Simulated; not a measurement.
`OC(F)[SiH](F)F` + `O[SiH2]O[SiH2]S` → `O[SiH2]O[SiH](F)F` + `OC(F)[SiH2]S`  (redistribution)

Calculated with an electronic-structure code (gas phase, PBE0-D4/def2-TZVP geometries, no zero-point term in ΔE). CBS: MP2 limit from def2 TZ/QZ plus the TZ coupled-cluster correction, frozen cores. One conformer a species, not always the lowest.

`OC(F)[SiH](F)F`:

```xyz
9

O    -1.275    0.334   -0.963
C    -0.484   -0.512   -0.221
F     0.082   -1.491   -1.039
Si    0.928    0.517    0.515
F     0.311    1.514    1.581
F     1.899   -0.466    1.290
H    -2.094   -0.108   -1.209
H    -1.058   -1.060    0.538
H     1.689    1.273   -0.492
```

`O[SiH2]O[SiH2]S`:

Cartesian coordinates in Å:
```
O 0.992 -1.802 0.485
Si -0.090 -1.498 -0.703
O -0.944 -0.125 -0.406
Si -0.678 1.439 -0.037
S 1.153 1.713 1.042
H 1.650 -1.121 0.646
H 0.586 -1.326 -2.014
H -1.034 -2.632 -0.710
H -1.818 1.917 0.775
H -0.495 2.246 -1.265
H 0.678 1.189 2.186
```

`O[SiH2]O[SiH](F)F`:

Cartesian coordinates in Å:
```
O 1.617 0.681 1.573
Si 0.806 -0.588 0.942
O 0.019 -0.164 -0.434
Si -1.260 0.353 -1.246
F -1.730 -0.775 -2.249
F -2.466 0.621 -0.258
H 2.427 0.968 1.148
H 1.733 -1.679 0.561
H -0.177 -0.992 1.966
H -0.969 1.573 -2.002
```

`OC(F)[SiH2]S`:

Cartesian coordinates in Å:
```
O -1.481 -1.067 0.090
C -0.111 -1.104 0.059
F 0.400 -1.240 1.358
Si 0.651 0.499 -0.659
S -0.409 2.104 0.282
H -1.759 -0.178 0.353
H 0.174 -2.013 -0.478
H 2.110 0.557 -0.405
H 0.347 0.617 -2.105
H 0.078 1.824 1.505
```

| species | CCSD(T)/CBS(def2) energy (Eh) |
| --- | --- |
| `OC(F)[SiH](F)F` | -703.61275 |
| `O[SiH2]O[SiH2]S` | -1130.06628 |
| `O[SiH2]O[SiH](F)F` | -930.79463 |
| `OC(F)[SiH2]S` | -902.89604 |

Q: Work out ΔE.

A: ΔE = (-930.79463) + (-902.89604) − (-703.61275) − (-1130.06628) = -0.01164 Eh = -30.6 kJ/mol.

Largest T1 diagnostic among the species: 0.012.

In def2-TZVPP, CCSD(T) changes the Hartree–Fock value by −3.5 kJ/mol (the triples alone add −0.7 kJ/mol) and MP2 changes it by −3.3 kJ/mol.

Wall-clock times of runs on species here (9 to 11 atoms): PBE0-D4/def2-TZVPP single point (4 runs), 2.5 to 3.4 s each; PBE0-D4/def2-TZVP relaxation (4 runs), 30 to 96 s each; CCSD(T)/def2-TZVPP single point (4 runs), 2.1 to 4.2 min each; PBE0-D4/def2-TZVP vibrational analysis, 5.7 min. They ran on 4 threads of various Arm Neoverse and Intel Xeon processors (where recorded). Some hosts were shared with other jobs. The program was a development build.
